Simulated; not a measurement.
Consider the substitution at a C–Ga bond: `[CH3][Ga]([OH])[OH]` + `[OH][AlH2]` → `C[O][AlH2]` + `[OH][GaH][OH]`.

Isolated molecules relaxed with PBE0-D4/def2-TZVP; ΔE leaves out vibrations. CCSD(T)/CBS is the MP2 limit (def2-TZVPP, def2-QZVPP) plus CCSD(T) − MP2 in def2-TZVPP, frozen cores. This one scheme is used for every species. Functionals use def2-TZVPP. B3LYP here is the variant with VWN-RPA as its local correlation; programs differ in this. For Ga outer-core shells are correlated without core-valence functions, which leaves a few kJ/mol of doubt a bond. Scalar relativity is left out up to krypton. Each species was taken in one conformer, which may not be the lowest.

`[CH3][Ga]([OH])[OH]`:

Z-matrix (Å, degrees):
```
C
Ga 1 1.941
H 1 1.090 2 110.5
H 1 1.091 2 109.9 3 -120.3
H 1 1.091 2 110.2 3 121.0
O 2 1.791 1 121.3 3 7.8
O 2 1.791 1 121.2 3 -172.3
H 6 0.959 2 115.4 1 179.7
H 7 0.959 2 115.3 1 -179.8
```

`[OH][AlH2]`:

Z-matrix (Å, degrees):
```
Al
O 1 1.696
H 1 1.585 2 119.7
H 1 1.577 2 116.0 3 -180.0
H 2 0.956 1 123.4 3 -0.0
```

`C[O][AlH2]`:

Z-matrix (Å, degrees):
```
C
O 1 1.397
H 1 1.098 2 112.6
H 1 1.095 2 110.1 3 120.6
H 1 1.095 2 110.1 3 -120.6
Al 2 1.686 1 134.1 3 0.5
H 6 1.585 2 118.7 1 -0.0
H 6 1.577 2 116.3 1 -180.0
```

`[OH][GaH][OH]`:

Z-matrix (Å, degrees):
```
Ga
O 1 1.777
O 1 1.786 2 112.5
H 1 1.547 2 121.7 3 180.0
H 2 0.960 1 112.6 3 0.0
H 3 0.959 1 114.9 2 -180.0
```

```
             level  ΔE (kJ/mol)
        r2SCAN0-D4         95.5
            revPBE         92.5
             B3LYP         88.6
CCSD(T)/def2-TZVPP         97.5
```

Problem. What does CCSD(T)/CBS give? (An estimate is asked.)

Solution. Computed: +103.7 kJ/mol. The listed levels differ from it by -8.2, -11.2, -15.1, -6.2 kJ/mol.

Largest T1 diagnostic among the species: 0.015.

At CCSD(T), def2-SVP lies −27.9 kJ/mol from the extrapolated value and def2-TZVPP −6.2 kJ/mol. In def2-TZVPP, CCSD(T) changes the Hartree–Fock value by +18.5 kJ/mol (the triples alone add +1.5 kJ/mol) and MP2 changes it by +26.7 kJ/mol. Leaving LDA and LC-ωPBE aside and taking each functional with its dispersion term where it has one, the values, not all of them listed here, spread over 13.2 kJ/mol, from B97M-V to PBE-QIDH.

CCSD(T)/CBS has its own doubt, a few kJ/mol and more with outer-core shells, so smaller differences from it don't rank the levels.

Wall times of runs on species here (5 to 9 atoms): CCSD(T)/def2-SVP single point (4 runs), 0.51 to 3.7 s each on 2 to 4 threads; PBE0-D4/def2-TZVPP single point (4 runs), 0.7 to 1.8 s each on 2 to 4 threads; B97M-V/def2-TZVPP single point (4 runs), 1.9 to 3.9 s each on 2 to 4 threads; MP2/def2-QZVPP single point (3 runs), 4.7 to 14 s each on 4 threads; CCSD(T)/def2-TZVPP single point (4 runs), 2.9 to 51 s each on 2 to 4 threads; CCSD(T)/def2-QZVPP single point, 30 s on 2 threads. They ran on various Arm Neoverse and Intel Xeon processors (where recorded). Some hosts were shared, so the times are rough. The program was a development build.
